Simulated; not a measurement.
# Energy profile

The step: CH₅AlClN ([CH3][Al]([NH2])[Cl]) → CH₂AlCl ([CH2][Al][Cl]) + NH₃ (still joined by a long Al–N bond); bonds formed: N2–H4; bonds broken: C3–H4; bonds weakened to dative contacts: Al1–N2 (atoms numbered as in the saddle structure below).

Al1  (-0.942, 0.249, 0.272)
N2  (0.553, 0.822, -0.811)
C3  (0.031, -1.264, 0.698)
H4  (0.876, -0.153, -0.119)
Cl5  (-2.314, 1.740, 0.815)
H6  (0.584, 0.746, -1.820)
H7  (1.086, 1.636, -0.531)
H8  (-0.031, -1.812, 1.636)
H9  (0.157, -1.963, -0.138)
(Å)

Electronic energies by CCSD(T) at an estimated basis limit (MP2 extrapolated from triple and quadruple zeta, plus CCSD(T) − MP2 in triple zeta), on PBE0-D4/def2-TZVP structures; CH$_{5}$AlClN, singlet; no counterpoise correction. Basis: def2-TZVPP and def2-QZVPP; cores frozen in the correlated methods. Extrapolation: Hartree–Fock as exp(−7.88 √X), correlation as X^−2.97.

(1) Give the profile in kcal/mol, counted from the start structure. (Judge from chemistry; the value comes from the calculation.)

No T1 diagnostic of these runs exceeds 0.015. The restricted Hartree–Fock reference is unstable towards an unrestricted one at one or more of these structures.

Results:

(1) By the calculation:
```
                                                                                                                point  kcal/mol
                                                                                                      start structure      0.00
                                                                                                               saddle     75.18
                                                                                                        end structure     57.89
separated: CH$_{2}$AlCl (linked as [CH2][Al][Cl]; Al1, C3, Cl5, H8, H9; singlet) + NH$_{3}$ (N2, H4, H6, H7; singlet)     93.04
```

For scale, one of the runs: CCSD(T)/def2-TZVPP, 216 basis functions, launched by `dft run in.yaml --threads 4 --pin off --events-out ev --progress --plain --max-ram 9574MiB`. Hardware: 4 CPU threads of an Arm Neoverse V1, shared host. Wall time 47 s; peak host memory 3 GiB.
